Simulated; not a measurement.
## Molecular dynamics of ClH5N2Si

The input (input.yaml):

```yaml
crystal:
  periodic: [false, false, false]
  atoms:
    - { symbol: Si, position_ang: [0.07994, 0.076373, 0.059518] }
    - { symbol: "N", position_ang: [0.09926, -0.199044, 1.752851] }
    - { symbol: H, position_ang: [-0.693925, -0.61793, 2.225254] }
    - { symbol: H, position_ang: [0.655771, 0.386012, 2.367495] }
    - { symbol: "N", position_ang: [1.706046, 0.102645, -0.480506] }
    - { symbol: H, position_ang: [2.338437, -0.654185, -0.236893] }
    - { symbol: H, position_ang: [1.939888, 0.512126, -1.379598] }
    - { symbol: H, position_ang: [-0.539907, 1.320305, -0.46982] }
    - { symbol: Cl, position_ang: [-1.128111, -1.473003, -0.685002] }
basis:
  gaussian: { orbitals: def2-SVP }
hamiltonian:
  xc: b3lyp
  dispersion: d4
md:
  timestep: 0.25
  n_steps: 100
  ensemble: nve
  temperature: 300.0
  initial_velocities: maxwell_boltzmann
  seed: 818003
```

Command:

```bash
$ dft run input.yaml --threads 1 --pin off --max-ram 2048MiB --backend cpu --events-out ev --progress --plain --runs-dir out
```

It starts from a relaxed structure.

Output, in part (one step line in 2, the closing report, with atoms numbered from 0):

```
md step     0: t =     0.00 fs  T =   300.0 K  F+E_penalty+E_count = -23457.31456748 eV  E_kin = 0.271446 eV  conserved = -23457.04312148 eV  (26 SCF iters)
md step     2: t =     0.50 fs  T =   295.1 K  F+E_penalty+E_count = -23457.31011773 eV  E_kin = 0.267019 eV  conserved = -23457.04309909 eV  (22 SCF iters)
md step     4: t =     1.00 fs  T =   281.9 K  F+E_penalty+E_count = -23457.29811726 eV  E_kin = 0.255076 eV  conserved = -23457.04304107 eV  (22 SCF iters)
md step     6: t =     1.50 fs  T =   264.4 K  F+E_penalty+E_count = -23457.28217958 eV  E_kin = 0.239207 eV  conserved = -23457.04297245 eV  (23 SCF iters)
md step     8: t =     2.00 fs  T =   247.3 K  F+E_penalty+E_count = -23457.26663541 eV  E_kin = 0.223718 eV  conserved = -23457.04291697 eV  (24 SCF iters)
md step    10: t =     2.50 fs  T =   234.4 K  F+E_penalty+E_count = -23457.25497819 eV  E_kin = 0.212086 eV  conserved = -23457.04289219 eV  (23 SCF iters)
md step    12: t =     3.00 fs  T =   227.5 K  F+E_penalty+E_count = -23457.24877637 eV  E_kin = 0.205873 eV  conserved = -23457.04290339 eV  (23 SCF iters)
md step    14: t =     3.50 fs  T =   225.9 K  F+E_penalty+E_count = -23457.24733427 eV  E_kin = 0.204391 eV  conserved = -23457.04294372 eV  (24 SCF iters)
md step    16: t =     4.00 fs  T =   226.7 K  F+E_penalty+E_count = -23457.24812318 eV  E_kin = 0.205126 eV  conserved = -23457.04299691 eV  (23 SCF iters)
md step    18: t =     4.50 fs  T =   226.3 K  F+E_penalty+E_count = -23457.24781720 eV  E_kin = 0.204776 eV  conserved = -23457.04304161 eV  (23 SCF iters)
md step    20: t =     5.00 fs  T =   221.7 K  F+E_penalty+E_count = -23457.24364401 eV  E_kin = 0.200586 eV  conserved = -23457.04305785 eV  (24 SCF iters)
md step    22: t =     5.50 fs  T =   211.8 K  F+E_penalty+E_count = -23457.23464691 eV  E_kin = 0.191613 eV  conserved = -23457.04303385 eV  (27 SCF iters)
md step    24: t =     6.00 fs  T =   198.2 K  F+E_penalty+E_count = -23457.22234085 eV  E_kin = 0.179364 eV  conserved = -23457.04297666 eV  (24 SCF iters)
md step    26: t =     6.50 fs  T =   184.9 K  F+E_penalty+E_count = -23457.21024428 eV  E_kin = 0.167331 eV  conserved = -23457.04291279 eV  (24 SCF iters)
md step    28: t =     7.00 fs  T =   176.1 K  F+E_penalty+E_count = -23457.20219629 eV  E_kin = 0.159316 eV  conserved = -23457.04287983 eV  (23 SCF iters)
md step    30: t =     7.50 fs  T =   173.8 K  F+E_penalty+E_count = -23457.20016940 eV  E_kin = 0.157270 eV  conserved = -23457.04289978 eV  (23 SCF iters)
md step    32: t =     8.00 fs  T =   176.8 K  F+E_penalty+E_count = -23457.20294242 eV  E_kin = 0.159978 eV  conserved = -23457.04296412 eV  (23 SCF iters)
md step    34: t =     8.50 fs  T =   180.8 K  F+E_penalty+E_count = -23457.20661900 eV  E_kin = 0.163581 eV  conserved = -23457.04303760 eV  (24 SCF iters)
md step    36: t =     9.00 fs  T =   180.8 K  F+E_penalty+E_count = -23457.20671845 eV  E_kin = 0.163637 eV  conserved = -23457.04308186 eV  (23 SCF iters)
md step    38: t =     9.50 fs  T =   174.0 K  F+E_penalty+E_count = -23457.20048900 eV  E_kin = 0.157411 eV  conserved = -23457.04307761 eV  (23 SCF iters)
md step    40: t =    10.00 fs  T =   160.4 K  F+E_penalty+E_count = -23457.18813124 eV  E_kin = 0.145101 eV  conserved = -23457.04303054 eV  (24 SCF iters)
md step    42: t =    10.50 fs  T =   143.2 K  F+E_penalty+E_count = -23457.17249827 eV  E_kin = 0.129534 eV  conserved = -23457.04296386 eV  (24 SCF iters)
md step    44: t =    11.00 fs  T =   126.9 K  F+E_penalty+E_count = -23457.15769829 eV  E_kin = 0.114793 eV  conserved = -23457.04290515 eV  (23 SCF iters)
md step    46: t =    11.50 fs  T =   115.5 K  F+E_penalty+E_count = -23457.14738766 eV  E_kin = 0.104512 eV  conserved = -23457.04287527 eV  (23 SCF iters)
md step    48: t =    12.00 fs  T =   111.1 K  F+E_penalty+E_count = -23457.14345050 eV  E_kin = 0.100568 eV  conserved = -23457.04288258 eV  (22 SCF iters)
md step    50: t =    12.50 fs  T =   113.3 K  F+E_penalty+E_count = -23457.14545113 eV  E_kin = 0.102529 eV  conserved = -23457.04292244 eV  (22 SCF iters)
md step    52: t =    13.00 fs  T =   119.3 K  F+E_penalty+E_count = -23457.15091093 eV  E_kin = 0.107931 eV  conserved = -23457.04298014 eV  (24 SCF iters)
md step    54: t =    13.50 fs  T =   125.1 K  F+E_penalty+E_count = -23457.15623003 eV  E_kin = 0.113194 eV  conserved = -23457.04303561 eV  (24 SCF iters)
md step    56: t =    14.00 fs  T =   127.0 K  F+E_penalty+E_count = -23457.15796850 eV  E_kin = 0.114900 eV  conserved = -23457.04306806 eV  (23 SCF iters)
md step    58: t =    14.50 fs  T =   122.8 K  F+E_penalty+E_count = -23457.15415660 eV  E_kin = 0.111094 eV  conserved = -23457.04306216 eV  (24 SCF iters)
md step    60: t =    15.00 fs  T =   113.0 K  F+E_penalty+E_count = -23457.14521883 eV  E_kin = 0.102203 eV  conserved = -23457.04301623 eV  (23 SCF iters)
md step    62: t =    15.50 fs  T =   100.7 K  F+E_penalty+E_count = -23457.13402105 eV  E_kin = 0.091073 eV  conserved = -23457.04294830 eV  (23 SCF iters)
md step    64: t =    16.00 fs  T =    90.4 K  F+E_penalty+E_count = -23457.12472612 eV  E_kin = 0.081834 eV  conserved = -23457.04289175 eV  (23 SCF iters)
md step    66: t =    16.50 fs  T =    86.1 K  F+E_penalty+E_count = -23457.12076305 eV  E_kin = 0.077886 eV  conserved = -23457.04287753 eV  (22 SCF iters)
md step    68: t =    17.00 fs  T =    88.5 K  F+E_penalty+E_count = -23457.12298811 eV  E_kin = 0.080075 eV  conserved = -23457.04291344 eV  (24 SCF iters)
md step    70: t =    17.50 fs  T =    95.4 K  F+E_penalty+E_count = -23457.12926221 eV  E_kin = 0.086286 eV  conserved = -23457.04297585 eV  (23 SCF iters)
md step    72: t =    18.00 fs  T =   102.5 K  F+E_penalty+E_count = -23457.13578679 eV  E_kin = 0.092758 eV  conserved = -23457.04302899 eV  (23 SCF iters)
md step    74: t =    18.50 fs  T =   106.3 K  F+E_penalty+E_count = -23457.13927239 eV  E_kin = 0.096226 eV  conserved = -23457.04304648 eV  (23 SCF iters)
md step    76: t =    19.00 fs  T =   105.6 K  F+E_penalty+E_count = -23457.13856241 eV  E_kin = 0.095538 eV  conserved = -23457.04302464 eV  (24 SCF iters)
md step    78: t =    19.50 fs  T =   101.6 K  F+E_penalty+E_count = -23457.13490845 eV  E_kin = 0.091929 eV  conserved = -23457.04297947 eV  (23 SCF iters)
md step    80: t =    20.00 fs  T =    97.4 K  F+E_penalty+E_count = -23457.13103342 eV  E_kin = 0.088099 eV  conserved = -23457.04293471 eV  (23 SCF iters)
md step    82: t =    20.50 fs  T =    95.9 K  F+E_penalty+E_count = -23457.12968358 eV  E_kin = 0.086774 eV  conserved = -23457.04291003 eV  (23 SCF iters)
md step    84: t =    21.00 fs  T =    98.9 K  F+E_penalty+E_count = -23457.13239856 eV  E_kin = 0.089484 eV  conserved = -23457.04291434 eV  (23 SCF iters)
md step    86: t =    21.50 fs  T =   106.1 K  F+E_penalty+E_count = -23457.13892881 eV  E_kin = 0.095984 eV  conserved = -23457.04294516 eV  (23 SCF iters)
md step    88: t =    22.00 fs  T =   115.4 K  F+E_penalty+E_count = -23457.14736713 eV  E_kin = 0.104376 eV  conserved = -23457.04299113 eV  (24 SCF iters)
md step    90: t =    22.50 fs  T =   123.5 K  F+E_penalty+E_count = -23457.15482256 eV  E_kin = 0.111784 eV  conserved = -23457.04303840 eV  (26 SCF iters)
md step    92: t =    23.00 fs  T =   127.4 K  F+E_penalty+E_count = -23457.15837801 eV  E_kin = 0.115308 eV  conserved = -23457.04307030 eV  (24 SCF iters)
md step    94: t =    23.50 fs  T =   124.9 K  F+E_penalty+E_count = -23457.15611605 eV  E_kin = 0.113043 eV  conserved = -23457.04307315 eV  (24 SCF iters)
md step    96: t =    24.00 fs  T =   116.0 K  F+E_penalty+E_count = -23457.14796385 eV  E_kin = 0.104923 eV  conserved = -23457.04304077 eV  (24 SCF iters)
md step    98: t =    24.50 fs  T =   102.8 K  F+E_penalty+E_count = -23457.13603364 eV  E_kin = 0.093053 eV  conserved = -23457.04298051 eV  (24 SCF iters)
md step   100: t =    25.00 fs  T =    89.7 K  F+E_penalty+E_count = -23457.12410825 eV  E_kin = 0.081193 eV  conserved = -23457.04291545 eV  (27 SCF iters)
Total energy: -23457.12435609 eV, -862.0334202762 hartree
Atom 0 at     0.074533     0.139296     0.061963 Å, force     0.042905    -1.731213     0.683091 eV/Å
Atom 1 at     0.167871    -0.206402     1.783086 Å, force    -0.588702    -0.725304    -0.937411 eV/Å
Atom 2 at    -0.521851    -0.845483     2.183437 Å, force     0.096839    -0.009306    -0.323479 eV/Å
Atom 3 at     0.245005     0.559453     2.413229 Å, force     0.305290     0.969702     0.603461 eV/Å
Atom 4 at     1.683061     0.035934    -0.494180 Å, force    -0.385395     0.870115    -0.686890 eV/Å
Atom 5 at     2.337423    -0.477177     0.069739 Å, force     0.430592    -0.229523     0.012657 eV/Å
Atom 6 at     2.027159     0.445117    -1.370309 Å, force    -0.029572    -0.393921     0.558529 eV/Å
Atom 7 at    -0.533241     1.399265    -0.345519 Å, force    -0.300732     0.366442    -0.248516 eV/Å
Atom 8 at    -1.137710    -1.497422    -0.706111 Å, force     0.428775     0.883008     0.338558 eV/Å
Dipole moment:     0.317780     0.387142     0.245269 e Å
```

All steps were run. The conserved energy stayed within 0.028 meV per atom of its start (net change 0.023 meV per atom), so the integration is sound. A run of 0.025 ps of so small a system gives no equilibrium averages.

The same pairs are bonded in the first frame and the last. Pairs count as bonded within 1.25 times the sum of covalent radii (0.12 Å more for H–H).

Last frame:

```xyz
9
Properties=species:S:1:pos:R:3
Si 0.074 0.139 0.062
N 0.168 -0.206 1.783
H -0.522 -0.846 2.183
H 0.245 0.559 2.413
N 1.683 0.036 -0.494
H 2.337 -0.477 0.070
H 2.027 0.445 -1.370
H -0.533 1.399 -0.345
Cl -1.138 -1.497 -0.706
```

Time of the run: 5.8 min on 1 thread of Arm Neoverse V1 (shared host), peak memory 0.17 GiB.
